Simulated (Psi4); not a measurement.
C2H6ClGe, charge +1, singlet, at a GFN2-xTB geometry (a state made from the parent by changing its charge); REVPBE/6-31G* run with Psi4.

Input for Psi4:
```
memory 2 GB

molecule mol {
1 1
C    -1.619831   -1.349669    0.287599
Ge    0.036458   -0.261584    0.064994
C     1.928499   -0.859630    0.263586
Cl   -0.239774    1.716982   -0.428055
H    -1.589496   -1.878934    1.241421
H    -1.675737   -2.085214   -0.517536
H    -2.487493   -0.689192    0.247637
H     2.590702   -0.068295   -0.091352
H     2.129092   -1.065275    1.317156
H     2.090406   -1.775304   -0.307328
}

set {
  basis 6-31g*
  reference rks
}

energy('revpbe')
print_variables()
```

**Question.** Write the output that Psi4 gives for this input, abridged.

**Answer.** 
```
   => Loading Basis Set <=

    Name: 6-31G*
    Role: ORBITAL
    Keyword: BASIS

         ---------------------------------------------------------
                                   SCF
               by Justin Turney, Rob Parrish, Andy Simmonett
                          and Daniel G. A. Smith
                              RKS Reference
         ---------------------------------------------------------

  ==> Geometry <==

    Molecular point group: c1
    Full point group: C1

    Geometry (in Angstrom), charge = 1, multiplicity = 1:

       Center              X                  Y                   Z               Mass
    ------------   -----------------  -----------------  -----------------  -----------------
         C           -1.613210454399    -1.396966103002     0.299439993698    12.000000000000
         GE           0.043078545601    -0.308881103002     0.076834993698    73.921177761000
         C            1.935119545601    -0.906927103002     0.275426993698    12.000000000000
         CL          -0.233153454399     1.669684896998    -0.416214006302    34.968852682000
         H           -1.582875454399    -1.926231103002     1.253261993698     1.007825032230
         H           -1.669116454399    -2.132511103002    -0.505695006302     1.007825032230
         H           -2.480872454399    -0.736489103002     0.259477993698     1.007825032230
         H            2.597322545601    -0.115592103002    -0.079511006302     1.007825032230
         H            2.135712545601    -1.112572103002     1.328996993698     1.007825032230
         H            2.097026545601    -1.822601103002    -0.295487006302     1.007825032230

  Running in c1 symmetry.

  Rotational constants: A =      0.15639  B =      0.10247  C =      0.06338 [cm^-1]
  Rotational constants: A =   4688.60089  B =   3071.90924  C =   1900.13459 [MHz]
  Nuclear repulsion =  357.174744047547392

  Charge       = 1
  Multiplicity = 1
  Electrons    = 66
  Nalpha       = 33
  Nbeta        = 33

  ==> Algorithm <==

  SCF Algorithm Type is DF.
  DIIS enabled.
  MOM disabled.
  Fractional occupation disabled.
  Guess Type is SAD.
  Energy threshold   = 1.00e-06
  Density threshold  = 1.00e-06
  Integral threshold = 1.00e-12

  ==> Primary Basis <==

  Basis Set: 6-31G*
    Blend: 6-31G*
    Number of shells: 44
    Number of basis functions: 96
    Number of Cartesian functions: 96
    Spherical Harmonics?: false
    Max angular momentum: 2

  ==> DFT Potential <==

   => LibXC <=
[...]
   @DF-RKS iter   5: -2616.22507697259834   -1.20043e-01   8.78829e-04 ADIIS/DIIS
   @DF-RKS iter   6: -2616.22759034624733   -2.51337e-03   5.22955e-04 ADIIS/DIIS
   @DF-RKS iter   7: -2616.22918985532715   -1.59951e-03   3.22992e-05 DIIS
   @DF-RKS iter   8: -2616.22919513572106   -5.28039e-06   8.52934e-06 DIIS
   @DF-RKS iter   9: -2616.22919554040573   -4.04685e-07   1.04819e-06 DIIS
   @DF-RKS iter  10: -2616.22919554697455   -6.56883e-09   4.11826e-07 DIIS
  Energy and wave function converged.

  ==> Post-Iterations <==

   Electrons on quadrature grid:
      Ntotal   =   65.9999869480 ; deviation = -1.305e-05

    Orbital Energies [Eh]
    ---------------------

    Doubly Occupied:

[...]
    Virtual:

[...]
    Final Occupation by Irrep:
              A
    DOCC [    33 ]
    NA   [    33 ]
    NB   [    33 ]

  @DF-RKS Final Energy: -2616.22919554697455

   => Energetics <=

    Nuclear Repulsion Energy =            357.1747440475473923
    One-Electron Energy =               -4331.6390301394967537
    Two-Electron Energy =                1477.9952360800282349
    DFT Exchange-Correlation Energy =    -119.7601455350531268
    Empirical Dispersion Energy =           0.0000000000000000
    VV10 Nonlocal Energy =                  0.0000000000000000
    Total Energy =                      -2616.2291955469745517

Computation Completed

Properties will be evaluated at   0.000000,   0.000000,   0.000000 [a0]

Properties computed using the SCF density matrix

 Multipole Moments:

 ------------------------------------------------------------------------------------
     Multipole            Electronic (a.u.)      Nuclear  (a.u.)        Total (a.u.)
 ------------------------------------------------------------------------------------

 L = 1.  Multiply by 2.5417464519 to convert [e a0] to [Debye]
 Dipole X            :         -0.6590278            0.8382004            0.1791726
 Dipole Y            :          4.7075662           -5.9883680           -1.2808019
 Dipole Z            :         -1.1782621            1.4991718            0.3209098
 Magnitude           :                                                    1.3324936

 ------------------------------------------------------------------------------------

  Variable Map:
  ----------------------------------------------------------------------------
[...]
  Array Variable Map:
  ----------------------------------------------------------------------------
[...]
[...]
```
